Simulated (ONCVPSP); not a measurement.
**What one change does to a pseudopotential (Np, ONCV)**

```
Element                 : neptunium (Np)
Generator               : ONCVPSP 4.0.1
Type                    : optimised norm-conserving Vanderbilt (ONCV)
Functional              : LDA (Perdew-Zunger)
Relativity              : scalar-relativistic
Frozen core             : [Xe] 4f14 5d10
Valence charge          : 15
Reference configuration : 5f4 6s2 6p6 6d1 7s1.75 7p0.25
Partial waves           : 6s+7s: rc 2.40 bohr, ncon 5, nbas 10, qcut 5.5 1/bohr, 2 projectors; 6p+7p: rc 2.70 bohr, ncon 3, nbas 6, qcut 5.5 1/bohr, 2 projectors; 6d: rc 3.35 bohr, ncon 4, nbas 8, qcut 4.3 1/bohr, 3 projectors, debl 3 Ha; 5f: rc 1.90 bohr, ncon 5, nbas 9, qcut 10.2 1/bohr, 2 projectors, debl 1.6 Ha
Local potential         : polynomial inside 1.50 bohr (lpopt 5, dvloc0 0 Ha)
Core correction         : polynomial model core, fcfact 0.55
```

All-electron outer shells of the reference configuration (LDA (Perdew-Zunger), scalar-relativistic, ld1.x):

```csv
shell,level (eV),outermost node (bohr),outermost maximum (bohr)
5p,-217.69,0.40,0.69
5d,-105.05,0.42,0.78
6s,-50.56,0.76,1.31
6p,-24.50,0.87,1.58
5f,-4.78,0.43,1.02
7s,-4.72,1.71,3.38
6d,-2.72,1.05,2.35
7p,-1.41,2.17,4.85
```

Change: d: debl 0.4.

Cutoffs: the cutoffs (Ha) at which the residual kinetic energy of the hardest occupied pseudo-wave falls to 1 and 0.1 mHa per electron; they do not see the model core or the augmentation charge, which bear on the density cutoff. Errors are all-electron minus pseudo energies relative to the spin-unpolarised reference configuration.

Q: How do hardness, ghosts and transferability respond?

A: The potential gets neither clearly harder nor softer (39 Ha and 43 Ha → 39 Ha and 43 Ha); both files keep a bound ghost (s); the errors of the 3 common tests hardly move; the range in which the d phases agree narrows (upper end at the end of the scan → 3.5).

| quantity | base | changed |
| --- | --- | --- |
| cutoff, loose | 39 Ha | 39 Ha |
| cutoff, tight | 43 Ha | 43 Ha |
| bound ghosts | s | s |
| GHOST(+) flags under 300 eV | p at 64.0 eV, d at 211.7 eV | p at 64.0 eV |
| tests with a reliable result | 3 of 4 | 3 of 4 |
| error for 5f4 6s2 6p6 6d1 7s2 7p0, meV [ΔE -0.82 eV] | +0.4 | +0.4 |
| error for 5f4 6s2 6p6 6d1 7s1 7p0, meV [ΔE 6.23 eV] | -3.6 | -3.6 |
| error for 5f4 6s2 6p6 6d1 7s0 7p0, meV [ΔE 18.78 eV] | -10 | -11 |
| s: phases at 2.43 bohr within 0.05 rad from the reference energy up to (Ha; the scan ends near 5) | 5.0 | 5.0 |
| p: phases at 2.74 bohr within 0.05 rad from the reference energy up to (Ha; the scan ends near 5) | 2.2 | 2.2 |
| d: phases at 3.40 bohr within 0.05 rad from the reference energy up to (Ha; the scan ends near 5) | to the end of the scan | 3.5 |
| f: phases at 1.93 bohr within 0.05 rad from the reference energy up to (Ha; the scan ends near 5) | to the end of the scan | to the end of the scan |
| rms error of d²Exc/dni dnj with the model core, mHa | 0.71 | 0.71 |

 A true bound ghost makes a file unfit for plane-wave use even where its test errors are small: the radial tests pick states by their node count and pass the ghost by.

The phases are scanned on a grid, which can step over a narrow ghost, so a range of agreement may be shorter than given.

Timing: two timed runs behind this took 11 s of wall time each, on one thread (processor not recorded).
